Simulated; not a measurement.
```yaml
crystal:
  periodic: [false, false, false]
  atoms:
    - {symbol: Ni, position_ang: [-0.000125, -0.000177, -0.000020]}
    - {symbol: C, position_ang: [2.242443, -0.029019, -0.072861]}
    - {symbol: H, position_ang: [2.772458, -1.167242, -0.146807]}
    - {symbol: H, position_ang: [2.708097, 0.531327, 0.953820]}
    - {symbol: H, position_ang: [2.656189, 0.639232, -1.055696]}
    - {symbol: C, position_ang: [0.030146, 2.243254, 0.031258]}
    - {symbol: H, position_ang: [-0.575296, 2.690056, -0.978032]}
    - {symbol: H, position_ang: [1.169967, 2.774741, 0.045142]}
    - {symbol: H, position_ang: [-0.594386, 2.675250, 1.034729]}
    - {symbol: C, position_ang: [-2.242652, 0.029326, 0.070587]}
    - {symbol: H, position_ang: [-2.642103, -0.557679, 1.110151]}
    - {symbol: H, position_ang: [-2.719411, -0.613516, -0.900489]}
    - {symbol: H, position_ang: [-2.775337, 1.168643, 0.060361]}
    - {symbol: C, position_ang: [-0.029886, -2.243721, -0.029076]}
    - {symbol: H, position_ang: [0.512427, -2.662088, -1.085421]}
    - {symbol: H, position_ang: [-1.167211, -2.776335, 0.040077]}
    - {symbol: H, position_ang: [0.654678, -2.702040, 0.922288]}
basis:
  gaussian: {orbitals: def2-TZVP}
total_charge: -2
hamiltonian: {xc: {name: HF}}
correlation: {active_space: {window: {electrons: 2, orbitals: 1}}}
scf: {lower_state_search: off}
output: {forces: true}
```

```sh
$ dft run in.yaml --threads 4 --pin off --events-out ev --progress --plain --max-ram 8704MiB
```

Output, abridged:

```
Functional definition: HF
  name "HF"
  cite "Fock, Z. Phys. 61, 126 (1930) doi:10.1007/BF01340294"
  parent pbe
  exchange = exact_x
  correlation = 0
these checks for a lower state are left out or cut short: stability, starts, cluster_reference, orbital_swaps, neighbouring_geometries, increment
1848 factors; integrals over basis functions are off by at most 7.5e-4 eV
mean field evaluation 1: about -45297.0053 eV, gradient 3.6e1 eV
mean field evaluation 2: about -45297.4107 eV, gradient 3.5e1 eV
mean field evaluation 4: about -45302.7812 eV, gradient 2.3e1 eV
mean field evaluation 8: about -45304.1653 eV, gradient 4.0e-1 eV
mean field evaluation 16: about -45304.1606 eV, gradient 2.4e-6 eV
mean field -45304.16055526 eV, -1664.8971921427 hartree, gradient 2.4e-6 eV, S^2 0.000000; 0 other end points of the search recorded, 0 dependent functions left out
reference -45304.16055526 eV, -1664.8971921427 hartree; 33, 33 occupied and 208, 208 virtual orbitals, 1848 factors
state -45304.16055526 eV, -1664.8971921427 hartree
the calculation of the forces begins
Total energy: -45304.16055526 eV, -1664.8971921427 hartree
Atom 0 at    -0.000125    -0.000177    -0.000020 Å, force     0.001293     0.001513    -0.000267 eV/Å
Atom 1 at     2.242443    -0.029019    -0.072861 Å, force     2.202003     0.105700    -0.058960 eV/Å
Atom 2 at     2.772458    -1.167242    -0.146807 Å, force    -1.148548     3.205272     0.202359 eV/Å
Atom 3 at     2.708097     0.531327     0.953820 Å, force    -0.903173    -1.495015    -2.840686 eV/Å
Atom 4 at     2.656189     0.639232    -1.055696 Å, force    -0.764569    -1.795013     2.713871 eV/Å
Atom 5 at     0.030146     2.243254     0.031258 Å, force    -0.105674     2.205793     0.023293 eV/Å
Atom 6 at    -0.575296     2.690056    -0.978032 Å, force     1.619123    -0.851023     2.786990 eV/Å
Atom 7 at     1.169967     2.774741     0.045142 Å, force    -3.209019    -1.153260    -0.039893 eV/Å
Atom 8 at    -0.594386     2.675250     1.034729 Å, force     1.673526    -0.815688    -2.775014 eV/Å
Atom 9 at    -2.242652     0.029326     0.070587 Å, force    -2.203321    -0.107277     0.080109 eV/Å
Atom 10 at    -2.642103    -0.557679     1.110151 Å, force     0.720405     1.567992    -2.851964 eV/Å
Atom 11 at    -2.719411    -0.613516    -0.900489 Å, force     0.939610     1.724349     2.703773 eV/Å
Atom 12 at    -2.775337     1.168643     0.060361 Å, force     1.157328    -3.208068     0.045113 eV/Å
Atom 13 at    -0.029886    -2.243721    -0.029076 Å, force     0.104756    -2.202109    -0.043616 eV/Å
Atom 14 at     0.512427    -2.662088    -1.085421 Å, force    -1.445886     0.772779     2.904696 eV/Å
Atom 15 at    -1.167211    -2.776335     0.040077 Å, force     3.202709     1.155930    -0.204524 eV/Å
Atom 16 at     0.654678    -2.702040     0.922288 Å, force    -1.840563     0.888125    -2.645281 eV/Å
Dipole moment:    -0.000248    -0.000107    -0.000022 e Å
Checks for a lower state left out: stability, starts, cluster_reference, orbital_swaps, neighbouring_geometries, increment
```

Run time 4.4 s (4 threads of Intel Xeon 6975P-C on a shared host), peak host memory 0.81 GiB.

A multiply charged anion in the gas phase is held together partly by the finite basis. The highest occupied level of an anion often lies above zero with these methods, and sets without diffuse functions describe the outer electron poorly.

The dipole of an ion depends on the origin.
